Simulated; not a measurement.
Input (SVWN5/def2-TZVP):

Input:
```yaml
crystal:
  periodic: [false, false, false]
  atoms:
    - {symbol: Pb, position_ang: [-0.00000000, -0.00000000, -0.37640212]}
    - {symbol: S, position_ang: [0.00000000, 0.00000000, 1.92906087]}
basis:
  gaussian:
    orbitals: def2-TZVP
hamiltonian:
  xc: {name: SVWN5}
relax: {f_tol: 0.003, max_steps: 100}
```

End of the output:

```
the calculation of the forces begins
reference -16041.38205337 eV, -589.5099172221 hartree; 19, 19 occupied and 68, 68 virtual orbitals, 643 factors
relax step   1: F+E_penalty+E_count = -16041.38202417 eV  Δ(F+E_penalty+E_count) = +0.000e0 eV  max|allowed force component| = 3.994e-1 eV/Å  Δτ_max = 0.0000 Å  (28 SCF iters, accepted)
these checks for a lower state are left out or cut short: starts, cluster_reference, orbital_swaps, neighbouring_geometries, increment
integrals: 0.02 GiB planned
643 factors; their error is unknown
mean field: 0.18 GiB planned
mean field -16041.38532803 eV, -589.5100375636 hartree, gradient 2.0e-5 eV, S^2 0.000000; 0 other end points of the search recorded, 0 dependent functions left out
the calculation of the forces begins
reference -16041.38535728 eV, -589.5100386386 hartree; 19, 19 occupied and 68, 68 virtual orbitals, 643 factors
relax step   2: F+E_penalty+E_count = -16041.38532803 eV  Δ(F+E_penalty+E_count) = -3.304e-3 eV  max|allowed force component| = 1.963e-1 eV/Å  Δτ_max = 0.0153 Å  (28 SCF iters, accepted)
these checks for a lower state are left out or cut short: starts, cluster_reference, orbital_swaps, neighbouring_geometries, increment
integrals: 0.02 GiB planned
643 factors; their error is unknown
mean field: 0.18 GiB planned
mean field evaluation 32: about -16041.3863 eV, gradient 1.8e-5 eV
mean field -16041.38627187 eV, -589.5100722489 hartree, gradient 1.8e-5 eV, S^2 0.000000; 0 other end points of the search recorded, 0 dependent functions left out
the calculation of the forces begins
reference -16041.38630110 eV, -589.5100733233 hartree; 19, 19 occupied and 68, 68 virtual orbitals, 643 factors
relax step   3: F+E_penalty+E_count = -16041.38627187 eV  Δ(F+E_penalty+E_count) = -9.438e-4 eV  max|allowed force component| = 1.021e-3 eV/Å  Δτ_max = 0.0048 Å  (29 SCF iters, accepted)
integrals: 0.02 GiB planned
643 factors; their error is unknown
mean field: 0.18 GiB planned
mean field -16041.38627187 eV, -589.5100722489 hartree, gradient 1.8e-5 eV, S^2 0.000000; 1 other end points of the search recorded, 0 dependent functions left out
the calculation of the forces begins
reference -16041.38630110 eV, -589.5100733233 hartree; 19, 19 occupied and 68, 68 virtual orbitals, 643 factors
Total energy: -16041.38630110 eV, -589.5100733233 hartree
Atom 0 at    -0.000000    -0.000000    -0.365892 Å, force     0.000000    -0.000000    -0.001021 eV/Å
Atom 1 at     0.000000     0.000000     1.918551 Å, force    -0.000000     0.000000     0.001021 eV/Å
Dipole moment:     0.000000    -0.000000    -0.748754 e Å
```
